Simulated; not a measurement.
Input:
A basis named .json is the Basis Set Exchange file of that set.

Input:
```yaml
crystal:
  periodic: [false, false, false]
  atoms:
    - {symbol: Te, position_ang: [-0.00000000, -0.00000000, -0.03160507]}
    - {symbol: H, position_ang: [0.00000000, 0.00000000, 1.64346381]}
basis:
  gaussian:
    orbitals: def2-QZVPP.json
total_charge: 1
magnetization: {spin_polarized: true, initial_magnetization: 2}
correlation: {method: ccsd_t, electrons: outside_noble_gas}
```

Task: Which total energy does the run end on?

Result: -267.40632 Eh (CCSD(T)/def2-QZVPP). The basis has 112 functions.
